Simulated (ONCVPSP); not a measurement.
# How hard is this beryllium ONCV potential?

- Element: beryllium (Be)
- Generator: ONCVPSP 4.0.1
- Type: optimised norm-conserving Vanderbilt (ONCV)
- Functional: LDA (Perdew-Wang 92)
- Relativity: scalar-relativistic
- Frozen core: none
- Valence charge: 4
- Reference configuration: 1s2 2s2
- Partial waves: 1s+2s: rc 0.90 bohr, ncon 3, nbas 7, qcut 13.4 1/bohr, 3 projectors, debl 1.7 Ha; p scattering state at 0.11 Ha: rc 0.95 bohr, ncon 4, nbas 7, qcut 9 1/bohr, 2 projectors, debl 1.5 Ha; d scattering state at 0.21 Ha: rc 0.80 bohr, ncon 5, nbas 9, qcut 11.4 1/bohr, 1 projector
- Local potential: polynomial inside 0.65 bohr (lpopt 5, dvloc0 2 Ha)
- Core correction: none

Task: For each optimised wave give the share of its norm inside rc, the residual kinetic energy above qcut (Ha) and the cutoffs (Ha) for errors of 10, 1, 0.1 and 0.01 mHa per electron.

Result:

```csv
wave,norm inside rc,residual KE,10 mHa,1 mHa,0.1 mHa,0.01 mHa
1s,0.946,3.0e-06,52.3,65.4,75.8,84.4
2s,0.027,9.7e-07,35.1,53.4,68.1,79.2
s projector 3,0.049,3.2e-06,41.8,59.6,73.8,84.8
p projector 1,0.098,5.7e-05,12.3,25.0,37.2,118.7
p projector 2,0.130,1.5e-04,17.7,30.8,42.7,81.7
d projector 1,0.000,1.5e-08,1.0,2.5,5.8,14.1
```

The occupied waves need 65 Ha and 76 Ha for 1 and 0.1 mHa. Rows with under 1 % of the norm inside rc give no meaningful cutoff.

Cost: the ONCVPSP run behind this took 3.1 s (wall time) on one thread (processor not recorded).
